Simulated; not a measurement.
Consider the substitution at a C–Sn bond: `B[CH2][SnH2][Cl]` + `N=C[SeH]` → `BC/N=C/[SeH]` + `[Cl][SnH3]`.

Gas-phase electronic energies from the program, PBE0-D4/def2-TZVP geometries. CCSD(T)/CBS adds triple-zeta CCSD(T) − MP2 to the extrapolated MP2 energy (def2 sets, frozen cores). Functionals use def2-TZVPP. B3LYP here is the variant with VWN-RPA as its local correlation; programs differ in this. Elements past krypton have def2 core potentials. For Se, Sn outer-core shells are correlated without core-valence functions, which leaves a few kJ/mol of doubt a bond. Scalar relativity is left out up to krypton. Each species was taken in one conformer, which may not be the lowest.

| level | ΔE (kJ/mol) | difference from CCSD(T)/CBS |
| --- | --- | --- |
| PBE-D4 | 75.0 | -10.1 |
| r2SCAN-D4 | 76.5 | -8.6 |
| ωB97X-V | 68.9 | -16.2 |
| PBE | 73.2 | -11.9 |
| r2SCAN | 76.4 | -8.7 |
| PBE0 | 72.3 | -12.8 |
| B3LYP | 68.5 | -16.6 |
| HF/def2-TZVPP | 58.9 | -26.2 |
| MP2/def2-TZVPP | 85.6 | 0.5 |
| SCS-MP2/def2-TZVPP | 78.9 | -6.2 |
| CCSD/def2-TZVPP | 76.5 | -8.6 |
| CCSD(T)/def2-TZVPP | 79.3 | -5.8 |
| MP2/def2-QZVPP | 89.1 | 4.0 |
| SCS-MP2/def2-QZVPP | 81.9 | -3.2 |
| HF/CBS(def2) | 59.3 | -25.8 |
| CCSD/CBS(def2) | 82.2 | -2.9 |
| CCSD(T)/CBS | 85.1 | 0 |

Largest T1 diagnostic among the species: 0.012.

The D4 term adds +3.2 kJ/mol with B3LYP and +1.6 kJ/mol with PBE0; it sums over pairs of atoms, weighted by their polarisabilities, and B3LYP, whose exchange is more repulsive, gets the larger term. In def2-TZVPP, CCSD(T) changes the Hartree–Fock value by +20.5 kJ/mol (the triples alone add +2.9 kJ/mol) and MP2 changes it by +26.8 kJ/mol.

CCSD(T)/CBS has its own doubt, a few kJ/mol and more with outer-core shells, so smaller differences from it don't rank the levels.

Wall-clock times of runs on species here (5 to 11 atoms): PBE-D4/def2-TZVPP single point (4 runs), 1.1 to 2.9 s each; r2SCAN-D4/def2-TZVPP single point (4 runs), 1.9 to 6 s each; PBE0-D4/def2-TZVP relaxation (4 runs), 5.5 to 48 s each; CCSD(T)/def2-TZVPP single point (4 runs), 5.5 s to 4.5 min each. They ran on 2 to 4 threads of Arm Neoverse V1 or Arm Neoverse V2 (where recorded). Some hosts were shared, and the program was a development build.
